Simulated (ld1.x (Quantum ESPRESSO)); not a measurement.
**germanium TM: all-electron and pseudo phase curves**

```
Element                 : Ge
Generator               : ld1.x (Quantum ESPRESSO) 7.5
Type                    : norm-conserving Troullier–Martins (Kleinman–Bylander form)
Functional              : PBEsol
Relativity              : fully relativistic
Frozen core             : [Ar]
Valence charge          : 14
Reference configuration : 3d10 4s2 4p2
Partial waves           : 4s (bound): rc 1.80 bohr; 4p (bound): rc 2.35 bohr; 3d (bound): rc 1.25 bohr; 4f channel at 0.05 Ry: rc 2.15 bohr
Local potential         : all-electron potential smoothed inside 2.15 bohr (lloc = -1)
Core correction         : none
```

Open shells are filled in proportion to 2j + 1 (rel_dist='average').

The phase is arctan(r·u′/u) with u = r·R(r), unwrapped; energies in Ry, scanned from -4 to 5 Ry. A pole is an energy at which the radial function vanishes at the test radius. The pseudo phase is shifted by a multiple of π to meet the all-electron one at the reference energy, and phase errors are pseudo minus all-electron; the curves can meet again beyond the range given. Levels narrower than the energy grid can be missing from the lists of poles.

```csv
channel,radius (bohr),reference energy (Ry),"poles, all-electron","poles, pseudo",unbroken range about the reference energy with phases within 0.05 rad,phase error 1 Ry above the reference energy (rad)
s,2.56,-0.86,0.12,0.12,below 2.1,-0.002
p1/2,2.56,-0.30,1.23,1.19,below 2.8,-0.004
p3/2,2.56,-0.28,1.30,1.25,below 2.8,-0.004
d3/2,2.56,-2.18,"-2.16, 3.31","-2.16, 3.90",below 0.3,+0.004
d5/2,2.56,-2.14,"-2.11, 3.32","-2.11, 3.92",below 0.3,+0.004
f5/2,2.56,0.05,4.78,4.86,the whole range,+0.000
f7/2,2.56,0.05,4.78,4.86,the whole range,+0.000
```

Phases in the d3/2 channel:

```json
{"E (Ry)": "-4.00", "all-electron": "1.377", "pseudo": "1.377"}
{"E (Ry)": "-3.76", "all-electron": "1.370", "pseudo": "1.371"}
{"E (Ry)": "-3.52", "all-electron": "1.363", "pseudo": "1.364"}
{"E (Ry)": "-3.28", "all-electron": "1.355", "pseudo": "1.356"}
{"E (Ry)": "-3.04", "all-electron": "1.345", "pseudo": "1.346"}
{"E (Ry)": "-2.80", "all-electron": "1.333", "pseudo": "1.334"}
{"E (Ry)": "-2.56", "all-electron": "1.314", "pseudo": "1.315"}
{"E (Ry)": "-2.32", "all-electron": "1.255", "pseudo": "1.256"}
{"E (Ry)": "-2.08", "all-electron": "-1.745", "pseudo": "-1.744"}
{"E (Ry)": "-1.84", "all-electron": "-1.811", "pseudo": "-1.810"}
{"E (Ry)": "-1.60", "all-electron": "-1.837", "pseudo": "-1.835"}
{"E (Ry)": "-1.36", "all-electron": "-1.859", "pseudo": "-1.857"}
{"E (Ry)": "-1.12", "all-electron": "-1.884", "pseudo": "-1.880"}
{"E (Ry)": "-0.88", "all-electron": "-1.912", "pseudo": "-1.906"}
{"E (Ry)": "-0.64", "all-electron": "-1.946", "pseudo": "-1.938"}
{"E (Ry)": "-0.40", "all-electron": "-1.990", "pseudo": "-1.979"}
{"E (Ry)": "-0.16", "all-electron": "-2.050", "pseudo": "-2.031"}
{"E (Ry)": "0.08", "all-electron": "-2.133", "pseudo": "-2.102"}
{"E (Ry)": "0.32", "all-electron": "-2.258", "pseudo": "-2.205"}
{"E (Ry)": "0.56", "all-electron": "-2.461", "pseudo": "-2.362"}
{"E (Ry)": "0.80", "all-electron": "-2.805", "pseudo": "-2.615"}
{"E (Ry)": "1.04", "all-electron": "-3.316", "pseudo": "-3.014"}
{"E (Ry)": "1.28", "all-electron": "-3.811", "pseudo": "-3.508"}
{"E (Ry)": "1.52", "all-electron": "-4.134", "pseudo": "-3.913"}
{"E (Ry)": "1.76", "all-electron": "-4.325", "pseudo": "-4.170"}
{"E (Ry)": "2.00", "all-electron": "-4.445", "pseudo": "-4.330"}
{"E (Ry)": "2.24", "all-electron": "-4.526", "pseudo": "-4.434"}
{"E (Ry)": "2.48", "all-electron": "-4.585", "pseudo": "-4.508"}
{"E (Ry)": "2.72", "all-electron": "-4.631", "pseudo": "-4.562"}
{"E (Ry)": "2.96", "all-electron": "-4.668", "pseudo": "-4.604"}
{"E (Ry)": "3.20", "all-electron": "-4.700", "pseudo": "-4.638"}
{"E (Ry)": "3.44", "all-electron": "-4.728", "pseudo": "-4.667"}
{"E (Ry)": "3.68", "all-electron": "-4.754", "pseudo": "-4.692"}
{"E (Ry)": "3.92", "all-electron": "-4.779", "pseudo": "-4.714"}
{"E (Ry)": "4.16", "all-electron": "-4.803", "pseudo": "-4.734"}
{"E (Ry)": "4.40", "all-electron": "-4.829", "pseudo": "-4.753"}
{"E (Ry)": "4.64", "all-electron": "-4.857", "pseudo": "-4.772"}
{"E (Ry)": "4.88", "all-electron": "-4.889", "pseudo": "-4.790"}
```

Run time: the run behind this needed 5.3 s (wall time) on one thread (processor not recorded).
